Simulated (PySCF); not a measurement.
## Distorted geometries of [Pb(NC)2]2+

[Pb(NC)2]2+ (singlet). PySCF 2.14.0, RKS r2SCAN, Pb def2-SVP with ECP60, N def2-SVP, C def2-SVP; non-relativistic Hamiltonian with scalar-relativistic core potentials where named; density fitting; no spin-orbit coupling. Relaxed geometry:

```xyz
5

Pb    0.0000    0.0000    0.0000
N     0.0000    0.0000    2.3932
C     0.0000    0.0000    3.5761
N     0.0000    0.0000   -2.3932
C     0.0000    0.0000   -3.5761
```

Order these distorted geometries by energy above the relaxed one, lowest first.
A.
```xyz
5

Pb   -0.1691   -0.0866    0.0275
N     0.0598    0.0792    2.2349
C     0.0587    0.0550    3.6331
N     0.0041   -0.0397   -2.2729
C     0.0465   -0.0079   -3.6227
```
B.
```xyz
5

Pb    0.1064    0.0179    0.0405
N     0.2561   -0.1253    2.2561
C     0.0322    0.1764    3.5954
N    -0.3137   -0.0747   -2.2708
C    -0.0810    0.0057   -3.6212
```
C.
```xyz
5

Pb    0.0350    0.1052   -0.0182
N     0.0047    0.0741    2.4463
C    -0.0199   -0.0855    3.4857
N    -0.0753   -0.0524   -2.2966
C     0.0555   -0.0415   -3.6172
```

C (2.04 eV), A (2.42 eV), B (2.66 eV).

Which forces (eV/Å) act in the one that lies 2.04 eV up?


```
Pb   -0.05   0.05   0.18
N     0.50   3.09 -21.42
C    -0.50  -3.15  21.43
N     1.03   0.13  -9.27
C    -0.98  -0.12   9.08
```
Forces carry noise of the integration grid, about 0.01 to 0.03 eV/Å.

The relaxed state isn't the lowest spin state tried at its geometry. No frequency check is given that shows the relaxed geometry to be a minimum. The gap of the closed shell is small, and it wasn't tested for a lower spin-broken solution at this geometry.

Run times: 4 timed runs behind this (inputs of 5 atoms) took 3.6 to 51 s of wall time each, on 2 threads of Arm Neoverse V1. The hosts were shared with other jobs.
